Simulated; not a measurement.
Results of a calculation; reference values are marked as such.
Initial-state core-level shifts of the protactinium ion Pa+ when its valence configuration changes from [Rn] 5f2 7s2. Code: a radial shooting solver on a logarithmic mesh with Libxc functionals. Model: non-relativistic Kohn-Sham, r2SCAN, spin-polarised, spherical densities, point nucleus; open shells are filled with parallel spins first (spin-orbit coupling, left out, can overturn this in heavy ions); meta-GGA in the generalised Kohn-Sham scheme; relativity is left out, which matters for an element this heavy. Shifts are changes of the shell-averaged eigenvalues in eV (positive: less bound); the change of the density at the nucleus, which sets a Mossbauer isomer shift, is in e/bohr^3, on a base of 5.437e+05.

valence               4s       4p       5d       6s  density at nucleus
5f1 6d1 7s2       -6.074   -6.075   -5.236   -2.642              +11.65
5f3 7s1           +8.131   +8.132   +7.500   +5.082              -22.74
6d2 7s2          -12.384  -12.386  -10.534   -5.192              +23.82
7s2 7p2          -19.411  -19.413  -17.364  -11.249              +35.68
5f2 6d0.5 7s1.5   +1.234   +1.234   +1.233   +1.164               -6.88
5f2 6d1.5 7s0.5   +3.709   +3.709   +3.713   +3.540              -18.94
5f1 7s2 7p1       -9.472   -9.473   -8.576   -5.684              +17.01
5f1.5 7s2 7p0.5   -4.676   -4.676   -4.260   -2.861               +8.19
5f2 6d1 7s1       +2.542   +2.542   +2.543   +2.419              -12.65

Timing: 10 timed runs behind this took 0.22 to 0.26 s of wall time each (median 0.23 s), on one thread (processor not recorded).
